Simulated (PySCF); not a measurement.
C$_{4}$F$_{5}$, charge +1, singlet, geometry from GFN2-xTB (a state made from the parent by changing its charge), with bond 6-5 at 3.0 times its length; PySCF with HF/STO-3G.

PySCF was given this input:
```python
from pyscf import gto, scf

mol = gto.Mole()
mol.atom = '''
    F    -0.08417320    2.24926571    0.44693439
    C     0.06524787    1.02420408    0.18578024
    C     1.16150928    0.21199808   -0.15807597
    F     2.40910908    0.43970936   -0.32786846
    C     0.36619089   -0.94545810   -0.24449703
    F     1.03483860   -4.58041854   -1.05795279
    C    -0.93375350   -0.17042821    0.12707948
    F    -1.49815460   -0.50663220    1.27135491
    F    -1.85531776   -0.10544187   -0.81496303
'''
mol.basis = 'sto-3g'
mol.charge = 1
mol.verbose = 4
mol.build()

mf = scf.RHF(mol)
mf.kernel()
mo_i, mo_e, stable_i, stable_e = mf.stability(internal=True, external=True, return_status=True, nroots=6, tol=1e-6)
print('internally stable:', stable_i, ' externally stable:', stable_e)
if not stable_e:
    umf = mf.to_uhf() if not hasattr(mf, 'xc') else mf.to_uks()
    umf.scf_summary = {}
    umf.kernel(umf.make_rdm1(mo_e, umf.mo_occ))
mf.analyze()
```

Task: Predict the main parts of the log of this PySCF run.

Result: 
```
PySCF version 2.14.0

[INPUT] verbose = 4
[INPUT] num. atoms = 9
[INPUT] num. electrons = 68
[INPUT] charge = 1
[INPUT] spin (= nelec alpha-beta = 2S) = 0
[INPUT] symmetry False subgroup None
[INPUT] Mole.unit = angstrom
[INPUT] Symbol           X                Y                Z      unit          X                Y                Z       unit  Magmom
[INPUT]  1 F     -0.084173200000   2.249265710000   0.446934390000 AA   -0.159064295028   4.250496173275   0.844583592750 Bohr   0.0
[INPUT]  2 C      0.065247870000   1.024204080000   0.185780240000 AA    0.123300604511   1.935465206862   0.351073772956 Bohr   0.0
[INPUT]  3 C      1.161509280000   0.211998080000  -0.158075970000 AA    2.194934430341   0.400618310134  -0.298720290175 Bohr   0.0
[INPUT]  4 F      2.409109080000   0.439709360000  -0.327868460000 AA    4.552556365403   0.830930264808  -0.619581594283 Bohr   0.0
[INPUT]  5 C      0.366190890000  -0.945458100000  -0.244497030000 AA    0.692000491411  -1.786656871252  -0.462032424970 Bohr   0.0
[INPUT]  6 F      1.034838600000  -4.580418540000  -1.057952790000 AA    1.955561537128  -8.655736576480  -1.999241025819 Bohr   0.0
[INPUT]  7 C     -0.933753500000  -0.170428210000   0.127079480000 AA   -1.764538382854  -0.322062640800   0.240145413252 Bohr   0.0
[INPUT]  8 F     -1.498154600000  -0.506632200000   1.271354910000 AA   -2.831101886257  -0.957396103886   2.402512587021 Bohr   0.0
[INPUT]  9 F     -1.855317760000  -0.105441870000  -0.814963030000 AA   -3.506042440442  -0.199256256362  -1.540056928346 Bohr   0.0

nuclear repulsion = 420.336704494226
number of shells = 27
number of NR pGTOs = 135
number of NR cGTOs = 45
basis = sto-3g
ecp = {}

******** <class 'pyscf.scf.hf.RHF'> ********
method = RHF
initial guess = minao
damping factor = 0
level_shift factor = 0
DIIS = <class 'pyscf.scf.diis.CDIIS'>
diis_start_cycle = 1
diis_space = 8
diis_damp = 0
SCF conv_tol = 1e-09
SCF conv_tol_grad = None
SCF max_cycles = 50
direct_scf = True
direct_scf_tol = 1e-13
Set gradient conv threshold to 3.16228e-05
Initial guess from minao.
init E= -641.122701921974
cycle= 1 E= -638.058674925534  delta_E= 3.06  |g|= 1.14  |ddm|= 4.29
cycle= 2 E= -626.642058818452  delta_E= 11.4  |g|= 1.66  |ddm|= 5.98
cycle= 3 E= -638.443238197511  delta_E= -11.8  |g|= 0.513  |ddm|= 5.77
cycle= 4 E= -638.520421915485  delta_E= -0.0772  |g|= 0.282  |ddm|= 0.464
cycle= 5 E= -627.055501253462  delta_E= 11.5  |g|= 1.14  |ddm|= 5.63
cycle= 6 E= -638.5438122295  delta_E= -11.5  |g|= 0.196  |ddm|= 5.62

cycle= 7 E= -634.986575796092  delta_E= 3.56  |g|= 0.855  |ddm|= 4.37
cycle= 8 E= -635.000257682683  delta_E= -0.0137  |g|= 0.834  |ddm|= 0.0479

cycle= 9 E= -638.817744664999  delta_E= -3.82  |g|= 0.496  |ddm|= 3.04
cycle= 10 E= -638.528285518486  delta_E= 0.289  |g|= 0.266  |ddm|= 3.15
cycle= 11 E= -638.846424959505  delta_E= -0.318  |g|= 0.424  |ddm|= 3.14
cycle= 12 E= -638.893978040572  delta_E= -0.0476  |g|= 0.272  |ddm|= 0.294
cycle= 13 E= -638.914872521056  delta_E= -0.0209  |g|= 0.176  |ddm|= 0.229
cycle= 14 E= -638.920537054001  delta_E= -0.00566  |g|= 0.138  |ddm|= 0.102
cycle= 15 E= -638.428844941826  delta_E= 0.492  |g|= 0.52  |ddm|= 3.11
cycle= 16 E= -638.428085560871  delta_E= 0.000759  |g|= 0.52  |ddm|= 0.02
cycle= 17 E= -638.448816244727  delta_E= -0.0207  |g|= 0.483  |ddm|= 0.111
cycle= 18 E= -638.916889333436  delta_E= -0.468  |g|= 0.163  |ddm|= 3.11
cycle= 19 E= -638.383224645874  delta_E= 0.534  |g|= 0.582  |ddm|= 3.13
cycle= 20 E= -638.430813914579  delta_E= -0.0476  |g|= 0.51  |ddm|= 0.296
cycle= 21 E= -638.914368030174  delta_E= -0.484  |g|= 0.179  |ddm|= 3.11
cycle= 22 E= -638.437031392849  delta_E= 0.477  |g|= 0.504  |ddm|= 3.11
cycle= 23 E= -638.440042156156  delta_E= -0.00301  |g|= 0.499  |ddm|= 0.0199
cycle= 24 E= -638.428111485672  delta_E= 0.0119  |g|= 0.517  |ddm|= 0.0892
cycle= 25 E= -638.421189326226  delta_E= 0.00692  |g|= 0.527  |ddm|= 0.114
cycle= 26 E= -638.42256006014  delta_E= -0.00137  |g|= 0.531  |ddm|= 0.0745
cycle= 27 E= -638.898413329231  delta_E= -0.476  |g|= 0.262  |ddm|= 3.14
cycle= 28 E= -638.367806916406  delta_E= 0.531  |g|= 0.625  |ddm|= 3.17
cycle= 29 E= -638.368623380411  delta_E= -0.000816  |g|= 0.623  |ddm|= 0.295
cycle= 30 E= -638.892480075451  delta_E= -0.524  |g|= 0.294  |ddm|= 3.17
cycle= 31 E= -638.899079188395  delta_E= -0.0066  |g|= 0.258  |ddm|= 0.0786
cycle= 32 E= -638.900627957092  delta_E= -0.00155  |g|= 0.253  |ddm|= 0.0241
cycle= 33 E= -638.9091639202  delta_E= -0.00854  |g|= 0.211  |ddm|= 0.0921
cycle= 34 E= -638.934149713681  delta_E= -0.025  |g|= 0.418  |ddm|=  2.4
cycle= 35 E= -638.451233761643  delta_E= 0.483  |g|= 0.576  |ddm|= 1.61
cycle= 36 E= -638.47464612457  delta_E= -0.0234  |g|= 0.589  |ddm|= 0.123
cycle= 37 E= -638.661080159181  delta_E= -0.186  |g|= 0.632  |ddm|= 0.668
cycle= 38 E= -639.004841480184  delta_E= -0.344  |g|= 0.257  |ddm|= 1.25
cycle= 39 E= -639.036378720882  delta_E= -0.0315  |g|= 0.103  |ddm|= 0.319
cycle= 40 E= -639.041513501138  delta_E= -0.00513  |g|= 0.0399  |ddm|= 0.133
cycle= 41 E= -639.042420287998  delta_E= -0.000907  |g|= 0.00253  |ddm|= 0.0814
cycle= 42 E= -639.042430789372  delta_E= -1.05e-05  |g|= 0.00245  |ddm|= 0.0113
cycle= 43 E= -639.042440512356  delta_E= -9.72e-06  |g|= 0.0018  |ddm|= 0.00957
cycle= 44 E= -639.042451101062  delta_E= -1.06e-05  |g|= 0.00161  |ddm|= 0.00988
cycle= 45 E= -639.042458069014  delta_E= -6.97e-06  |g|= 0.00162  |ddm|= 0.00647
cycle= 46 E= -639.042461095346  delta_E= -3.03e-06  |g|= 0.00161  |ddm|= 0.00275
cycle= 47 E= -639.042475139046  delta_E= -1.4e-05  |g|= 0.00161  |ddm|= 0.0128
cycle= 48 E= -639.042469800184  delta_E= 5.34e-06  |g|= 0.00161  |ddm|= 0.00486
cycle= 49 E= -639.042441705702  delta_E= 2.81e-05  |g|= 0.00165  |ddm|= 0.0255
cycle= 50 E= -639.042413170927  delta_E= 2.85e-05  |g|= 0.00175  |ddm|= 0.0259
SCF not converged.
SCF energy = -639.042413170927
rhf_internal: lowest eigs of H = [-7.29413131e-04  8.59214320e-04  2.09974947e-01  4.52349031e-01
  4.95812871e-01  7.67764404e-01]
<class 'pyscf.scf.hf.RHF'> wavefunction has an internal instability
rhf_real2complex: lowest eigs of H = [-0.07296963 -0.07255867 -0.00021402  0.02474407  0.09272423  0.11587672]
<class 'pyscf.scf.hf.RHF'> wavefunction has an real -> complex instability
rhf_external: lowest eigs of H = [-0.56724529 -0.14572074 -0.14533214 -0.02763725 -0.00130324  0.07650892]
<class 'pyscf.scf.hf.RHF'> wavefunction has an RHF/RKS -> UHF/UKS instability
internally stable: False  externally stable: False

******** <class 'pyscf.scf.uhf.UHF'> ********
method = UHF
initial guess = minao
damping factor = 0
level_shift factor = 0
DIIS = <class 'pyscf.scf.diis.CDIIS'>
diis_start_cycle = 1
diis_space = 8
diis_damp = 0
SCF conv_tol = 1e-09
SCF conv_tol_grad = None
SCF max_cycles = 50
direct_scf = True
direct_scf_tol = 1e-13
number electrons alpha = 34  beta = 34
Set gradient conv threshold to 3.16228e-05
init E= -639.038931170763
cycle= 1 E= -639.15617020596  delta_E= -0.117  |g|= 0.33  |ddm|= 0.948
cycle= 2 E= -639.316855834382  delta_E= -0.161  |g|= 0.136  |ddm|=  0.7
cycle= 3 E= -639.33734281349  delta_E= -0.0205  |g|= 0.052  |ddm|= 0.278
cycle= 4 E= -639.341429605929  delta_E= -0.00409  |g|= 0.0218  |ddm|= 0.112
cycle= 5 E= -639.343022188101  delta_E= -0.00159  |g|= 0.0189  |ddm|= 0.0662
cycle= 6 E= -639.344427409149  delta_E= -0.00141  |g|= 0.0183  |ddm|= 0.0603
cycle= 7 E= -639.346100879287  delta_E= -0.00167  |g|= 0.0182  |ddm|= 0.0716
cycle= 8 E= -639.348087505129  delta_E= -0.00199  |g|= 0.0179  |ddm|= 0.0853
cycle= 9 E= -639.354222582807  delta_E= -0.00614  |g|= 0.0115  |ddm|= 0.379
cycle= 10 E= -639.351296168743  delta_E= 0.00293  |g|= 0.0163  |ddm|= 0.229
cycle= 11 E= -639.35449987547  delta_E= -0.0032  |g|= 0.00273  |ddm|= 0.268
cycle= 12 E= -639.35452748759  delta_E= -2.76e-05  |g|= 0.00139  |ddm|= 0.0309
cycle= 13 E= -639.354527919507  delta_E= -4.32e-07  |g|= 0.00141  |ddm|= 0.00557
cycle= 14 E= -639.354530333974  delta_E= -2.41e-06  |g|= 0.00123  |ddm|= 0.0244
cycle= 15 E= -639.354536099894  delta_E= -5.77e-06  |g|= 0.000852  |ddm|= 0.00573
cycle= 16 E= -639.354539107459  delta_E= -3.01e-06  |g|= 0.000332  |ddm|= 0.0117
cycle= 17 E= -639.354539515728  delta_E= -4.08e-07  |g|= 0.000242  |ddm|= 0.00663
cycle= 18 E= -639.354539870016  delta_E= -3.54e-07  |g|= 8.16e-05  |ddm|= 0.00193
cycle= 19 E= -639.354539908053  delta_E= -3.8e-08  |g|= 1.2e-05  |ddm|= 0.000858
cycle= 20 E= -639.354539908409  delta_E= -3.57e-10  |g|= 4.98e-06  |ddm|= 5.5e-05
Extra cycle  E= -639.354539908442  delta_E= -3.25e-11  |g|= 3.16e-06  |ddm|= 9.67e-06
converged SCF energy = -639.354539908442  <S^2> = 1.471624  2S+1 = 2.6242134
**** SCF Summaries ****
Total Energy =                        -639.042413170927034
Nuclear Repulsion Energy =             420.336704494226410
One-electron Energy =                -1713.821465834778564
Two-electron Energy =                  654.442348169625006
Two-electron Coulomb Energy =          725.375265970784199
DFT Exchange-Correlation Energy =      -70.932917801159192
**** MO energy ****
MO #1   energy= -26.4590709106909  occ= 2
MO #2   energy= -26.3405243658664  occ= 2
MO #3   energy= -26.2412678173833  occ= 2
MO #4   energy= -26.2044980144177  occ= 2
MO #5   energy= -26.2043491109861  occ= 2
MO #6   energy= -11.4717623441643  occ= 2
MO #7   energy= -11.4580831976863  occ= 2
MO #8   energy= -11.3788323675317  occ= 2
MO #9   energy= -11.3120158198294  occ= 2
MO #10  energy= -1.85603910922685  occ= 2
MO #11  energy= -1.79758147108888  occ= 2
MO #12  energy= -1.77720625864414  occ= 2
MO #13  energy= -1.76208839426476  occ= 2
MO #14  energy= -1.72216837726288  occ= 2
MO #15  energy= -1.39093047995066  occ= 2
MO #16  energy= -1.07160997420525  occ= 2
MO #17  energy= -1.0662030443323   occ= 2
MO #18  energy= -0.923793027679326 occ= 2
MO #19  energy= -0.904790930640732 occ= 2
MO #20  energy= -0.903944275824265 occ= 2
MO #21  energy= -0.879846882721158 occ= 2
MO #22  energy= -0.857557818817505 occ= 2
MO #23  energy= -0.857029533843685 occ= 2
MO #24  energy= -0.833845106851226 occ= 2
MO #25  energy= -0.824661592804473 occ= 2
MO #26  energy= -0.794118354802809 occ= 2
MO #27  energy= -0.789995196038008 occ= 2
MO #28  energy= -0.727389641676422 occ= 2
MO #29  energy= -0.710585255848499 occ= 2
MO #30  energy= -0.681254512066137 occ= 2
MO #31  energy= -0.662296373901187 occ= 2
MO #32  energy= -0.603124152229161 occ= 2
MO #33  energy= -0.541968337160894 occ= 2
MO #34  energy= -0.459795269121604 occ= 2
MO #35  energy= -0.317974168553962 occ= 0
MO #36  energy= -0.0887083681764186 occ= 0
MO #37  energy= 0.0876402273613314 occ= 0
MO #38  energy= 0.263597990972899  occ= 0
MO #39  energy= 0.334343319222252  occ= 0
MO #40  energy= 0.366492845821609  occ= 0
MO #41  energy= 0.405440263430843  occ= 0
MO #42  energy= 0.457463672763073  occ= 0
 ** Mulliken pop on meta-lowdin orthogonal AOs  **
 ** Mulliken pop  **
 ** Mulliken atomic charges  **
charge of    0F =      0.06523
charge of    1C =      0.24192
charge of    2C =      0.07508
charge of    3F =     -0.00027
charge of    4C =      0.10790
charge of    5F =      0.35341
charge of    6C =      0.26393
charge of    7F =     -0.05361
charge of    8F =     -0.05360

WARN: System has nonzero charge 1; the dipole moment is origin-dependent.
Location of origin: [0. 0. 0.]

Dipole moment(X, Y, Z, Debye):  2.22444, -5.82179, -1.50071
```

The run did not converge; its last values are not results.
